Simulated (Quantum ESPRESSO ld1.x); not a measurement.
Values are calculated unless marked as measured or tabulated.
All-electron atom: Sr3+ in [Ar] 3d10 4s2 4p5. Code: ld1.x of Quantum ESPRESSO 7.5. Model: scalar-relativistic Kohn-Sham, Slater X-alpha with alpha = 1, spin-unpolarised, spherical densities, point nucleus.

Normalised radial functions P(r) = r R(r), r in bohr:

r,2s,3p,4p
0.003737,0.5276,0.0100,0.0036
0.004247,0.5844,0.0126,0.0046
0.004827,0.6455,0.0158,0.0058
0.005486,0.7106,0.0200,0.0073
0.006235,0.7791,0.0251,0.0092
0.007143,0.8550,0.0321,0.0117
0.008119,0.9280,0.0403,0.0147
0.009227,1.0011,0.0504,0.0185
0.01049,1.0721,0.0631,0.0231
0.01202,1.1424,0.0797,0.0292
0.01366,1.2000,0.0990,0.0362
0.01552,1.2453,0.1226,0.0448
0.01764,1.2733,0.1510,0.0552
0.02005,1.2782,0.1851,0.0676
0.02297,1.2513,0.2282,0.0834
0.02611,1.1887,0.2759,0.1008
0.02967,1.0830,0.3308,0.1208
0.03372,0.9284,0.3930,0.1434
0.03833,0.7202,0.4618,0.1683
0.04391,0.4376,0.5405,0.1968
0.04991,0.1155,0.6173,0.2244
0.05672,-0.2549,0.6928,0.2513
0.06447,-0.6618,0.7615,0.2754
0.07327,-1.0871,0.8164,0.2941
0.08395,-1.5322,0.8499,0.3042
0.09541,-1.9142,0.8478,0.3008
0.1084,-2.2286,0.8028,0.2809
0.1232,-2.4460,0.7059,0.2412
0.1401,-2.5433,0.5506,0.1795
0.1605,-2.5026,0.3201,0.0898
0.1824,-2.3327,0.0470,-0.0144
0.2073,-2.0561,-0.2669,-0.1313
0.2356,-1.7076,-0.5999,-0.2507
0.2678,-1.3299,-0.9237,-0.3591
0.3068,-0.9442,-1.2223,-0.4448
0.3487,-0.6317,-1.4289,-0.4817
0.3963,-0.3880,-1.5406,-0.4636
0.4504,-0.2168,-1.5473,-0.3839
0.5119,-0.1090,-1.4542,-0.2437
0.5865,-0.0462,-1.2672,-0.0396
0.6666,-0.0180,-1.0395,0.1855
0.7576,-0.0060,-0.7956,0.4182
0.8611,-0.0017,-0.5659,0.6323
0.9865,-0.0004,-0.3614,0.8122
1.121,-0.0001,-0.2169,0.9166
1.274,0.0000,-0.1184,0.9477
1.448,0.0000,-0.0581,0.9061
1.646,0.0000,-0.0253,0.8035
1.886,0.0000,-0.0091,0.6507
2.143,0.0000,-0.0029,0.4914
2.436,0.0000,-0.0008,0.3407
2.769,0.0000,-0.0002,0.2152
3.147,0.0000,0.0000,0.1228
3.605,0.0000,0.0000,0.0598
4.098,0.0000,0.0000,0.0267
4.657,0.0000,0.0000,0.0104

2s: eigenvalue -2233.3 eV, 1 radial node at r = 0.0520 bohr, <r> = 0.172 bohr, 90 % of the charge inside 0.265 bohr. 3p: eigenvalue -304.49 eV, 1 radial node at r = 0.186 bohr, <r> = 0.491 bohr, 90 % of the charge inside 0.745 bohr. 4p: eigenvalue -55.700 eV, 2 radial nodes at r = 0.179, 0.600 bohr, <r> = 1.43 bohr, 90 % of the charge inside 2.11 bohr.

Time and hardware: the run behind this took 1.4 s of wall time on one thread (processor not recorded).
